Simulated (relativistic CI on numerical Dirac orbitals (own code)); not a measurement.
## Pu³⁸⁺: computed level list

Method of calculation: Dirac-Coulomb-Breit CI, separate exchange-only KLI orbitals for each configuration, model QED (radiative potential, 1s self-energy scaled to tabulated hydrogen-like ionisation energies), unscaled Slater integrals (own radial code, finite nucleus).

Configuration list (outside the closed core [Ar] 3d10): 4s2 4p6 4d10 4f10, 4s2 4p6 4d9 4f11, 4s2 4p6 4d10 4f9 5s, 4s2 4p6 4d8 4f12, 4s2 4p6 4d10 4f8 5s2, 4s2 4p5 4d10 4f11, 4s 4p6 4d10 4f11, 4s2 4p4 4d10 4f12, 4s2 4p6 4d10 4f9 6s, 4p6 4d10 4f12, 4s 4p6 4d9 4f12, 4s 4p5 4d10 4f12, 4p6 4d10 4f11 5s. Levels of other configurations are missing.

The lowest level is 4s2 4p6 4d10 4f10 5I_8, with 60 % of that term; Hund's rules for 4s2 4p6 4d10 4f10 give 5I with J = 8, in agreement.

```tsv
No.	Configuration	Term	J	E (eV)	%	Landé g	jj configuration (%)
1	4s2 4p6 4d10 4f10	5I	8	0.0000	60	1.186	4f7/2^4 (92)
2	4s2 4p6 4d10 4f10	3G	5	5.9574	47	1.179	4f7/2^4 (95)
3	4s2 4p6 4d10 4f10	3D	2	6.9288	30	1.193	4f7/2^4 (98)
4	4s2 4p6 4d10 4f10	3H	6	9.3234	47	1.163	4f7/2^4 (81)
5	4s2 4p6 4d10 4f10	3F	4	11.0326	48	1.196	4f7/2^4 (87)
6	4s2 4p6 4d10 4f10	3F	4	11.9943	35	1.102	4f7/2^4 (88)
7	4s2 4p6 4d10 4f10	5I	7	12.3614	80	1.141	4f5/2^5 4f7/2^5 (95)
8	4s2 4p6 4d10 4f10	1D	2	15.8122	26	1.245	4f7/2^4 (71)
9	4s2 4p6 4d10 4f10	5I	8	16.2797	32	1.094	4f5/2^5 4f7/2^5 (88)
10	4s2 4p6 4d10 4f10	5F	5	17.7409	35	1.122	4f5/2^5 4f7/2^5 (92)
11	4s2 4p6 4d10 4f10	3G	4	18.3286	36	1.061	4f5/2^5 4f7/2^5 (96)
12	4s2 4p6 4d10 4f10	5G	6	18.6938	49	1.207	4f5/2^5 4f7/2^5 (83)
13	4s2 4p6 4d10 4f10	5F	3	19.3930	48	1.226	4f5/2^5 4f7/2^5 (96)
14	4s2 4p6 4d10 4f10	3D	1	19.5149	52	0.535	4f5/2^5 4f7/2^5 (98)
15	4s2 4p6 4d10 4f10	3F	2	19.9997	36	1.227	4f5/2^5 4f7/2^5 (90)
16	4s2 4p6 4d10 4f10	3L	9	20.2286	81	1.086	4f5/2^5 4f7/2^5 (100)
17	4s2 4p6 4d10 4f10	5G	5	21.0811	48	1.240	4f5/2^5 4f7/2^5 (87)
18	4s2 4p6 4d10 4f10	3I	7	21.8766	43	1.051	4f5/2^5 4f7/2^5 (91)
19	4s2 4p6 4d10 4f10	5D	4	22.8052	32	1.122	4f5/2^5 4f7/2^5 (84)
20	4s2 4p6 4d10 4f10	3F	3	22.8230	42	1.042	4f5/2^5 4f7/2^5 (95)
21	4s2 4p6 4d10 4f10	3M	10	23.1904	87	1.081	4f5/2^5 4f7/2^5 (96)
22	4s2 4p6 4d10 4f10	3P	0	24.0311	57		4f7/2^4 (68)
23	4s2 4p6 4d10 4f10	3K	6	24.6005	28	1.003	4f5/2^5 4f7/2^5 (89)
24	4s2 4p6 4d10 4f10	3I	5	25.3517	25	1.004	4f5/2^5 4f7/2^5 (89)
25	4s2 4p6 4d10 4f10	5D	3	25.7578	39	1.268	4f5/2^5 4f7/2^5 (91)
26	4s2 4p6 4d10 4f10	3H	4	26.7521	35	0.980	4f5/2^5 4f7/2^5 (93)
27	4s2 4p6 4d10 4f10	3P	2	27.0035	27	1.149	4f5/2^5 4f7/2^5 (78)
28	4s2 4p6 4d10 4f10	3I	6	27.0223	32	1.052	4f5/2^5 4f7/2^5 (80)
29	4s2 4p6 4d10 4f10	1L	8	27.4578	41	1.027	4f5/2^5 4f7/2^5 (84)
30	4s2 4p6 4d10 4f10	5I	6	28.0022	50	1.105	4f5/2^4 4f7/2^6 (84)
31	4s2 4p6 4d10 4f10	1K	7	29.2677	47	1.034	4f5/2^5 4f7/2^5 (79)
32	4s2 4p6 4d10 4f10	3P	1	29.4187	49	1.339	4f5/2^5 4f7/2^5 (79)
33	4s2 4p6 4d10 4f10	3F	2	29.8798	61	0.827	4f5/2^5 4f7/2^5 (79)
34	4s2 4p6 4d10 4f10	3G	3	30.4570	42	0.936	4f5/2^5 4f7/2^5 (74)
35	4s2 4p6 4d10 4f10	5I	5	30.5978	33	1.099	4f5/2^4 4f7/2^6 (79)
36	4s2 4p6 4d10 4f10	1G	4	30.7597	31	1.009	4f5/2^5 4f7/2^5 (67)
37	4s2 4p6 4d10 4f10	5F	2	32.3349	59	1.011	4f5/2^4 4f7/2^6 (93)
38	4s2 4p6 4d10 4f10	1G	4	32.4067	26	1.004	4f5/2^4 4f7/2^6 (72)
39	4s2 4p6 4d10 4f10	3H	5	32.5490	50	1.052	4f5/2^5 4f7/2^5 (82)
40	4s2 4p6 4d10 4f10	3K	8	32.6586	36	1.022	4f5/2^4 4f7/2^6 (94)
41	4s2 4p6 4d10 4f10	3I	7	33.1267	46	1.050	4f5/2^4 4f7/2^6 (78)
42	4s2 4p6 4d10 4f10	3G	3	33.7487	35	1.018	4f5/2^4 4f7/2^6 (83)
43	4s2 4p6 4d10 4f10	3P	1	34.3122	43	1.056	4f5/2^4 4f7/2^6 (81)
44	4s2 4p6 4d10 4f10	5S	2	34.5756	28	1.216	4f5/2^4 4f7/2^6 (92)
45	4s2 4p6 4d10 4f10	5G	4	34.7392	51	1.182	4f5/2^4 4f7/2^6 (91)
```

Energies count from the lowest computed level. Filled j subshells are mostly left out of the jj labels.

The mean weight of the leading LS term, summed over parents, in these 45 levels is 44 %, and that of the leading jj configuration (from the same eigenvectors) 86 %, so the LS labels are nominal.

At this charge energies of transitions that change n are usually good to better than 1 %, and those within a shell (Δn = 0) to a few per cent. Terms inside the open d or f shell come out too wide with unscaled integrals, by 10 to 20 % near the neutral atom and by less at high charge.

LS names give the leading component of a level, which can be under half, so a name can repeat, a term be missing and a line seem to break the LS rules.

Timing: the run behind this took 1.9 s (wall time) on one thread (processor not recorded).
